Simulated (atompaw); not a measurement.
# Plane-wave convergence, PAW (atompaw) potential for niobium (Nb)

atompaw 4.2.0.5 input, output lines left out:

```
Nb 41
LDA-PW scalarrelativistic loggrid 1500 logderivrange -5 5 251
5 5 4 0 0 0
5 0 1
5 1 0
4 2 4
0 0 0
c
c
c
c
v
c
c
v
v
c
v
3
2.75 2.25 2.25 2.25
y
3.35
n
n
y
0.3
n
y
0.25
y
2.8
n
custom polynom2 7 10 vanderbiltortho gaussian
4 0 troulliermartins
2.75
2.75
2.05
1.95
2.55
2.75
2.65
2.75
```

The pseudo-atom Hamiltonian at the reference potential is diagonalised in spherical Bessel functions j_l(qr) that vanish at 20 bohr, with q² up to the cutoff. All-electron valence levels (Ry): 5s -0.3083, 4p -2.5439, 5p -0.0897, 4d -0.2358.

Q: How do the lowest levels (Ry) of each channel move with the cutoff, and are there ghosts?

A:

| cutoff (Ry) | s #1 | s #2 | p #1 | p #2 | d #1 | d #2 | f #1 | Σ f·Δε (mRy) |
| --- | --- | --- | --- | --- | --- | --- | --- | --- |
| 8 | -0.3079 | 0.0068 | -2.2471 | -0.0714 | -0.0622 | 0.0617 | 0.1043 | 2475.2 |
| 15 | -0.3083 | 0.0068 | -2.5355 | -0.0890 | -0.2256 | 0.0545 | 0.1043 | 91.4 |
| 25 | -0.3083 | 0.0067 | -2.5438 | -0.0897 | -0.2326 | 0.0544 | 0.1043 | 13.0 |
| 45 | -0.3083 | 0.0067 | -2.5438 | -0.0897 | -0.2353 | 0.0543 | 0.1043 | 2.1 |
| 60 | -0.3083 | 0.0067 | -2.5439 | -0.0897 | -0.2355 | 0.0543 | 0.1043 | 1.0 |
| 90 | -0.3083 | 0.0067 | -2.5439 | -0.0897 | -0.2357 | 0.0543 | 0.1043 | 0.3 |
| 400 | -0.3083 | 0.0067 | -2.5439 | -0.0897 | -0.2357 | 0.0543 | 0.1043 | 0.0 |

Result: no extra level below or beside the all-electron valence levels (s, p, d, f tested); 10 mRy is reached at 30 Ry and 1 mRy at 70 Ry.

Run time: the atompaw run behind this took 9.7 s on one thread (processor not recorded).
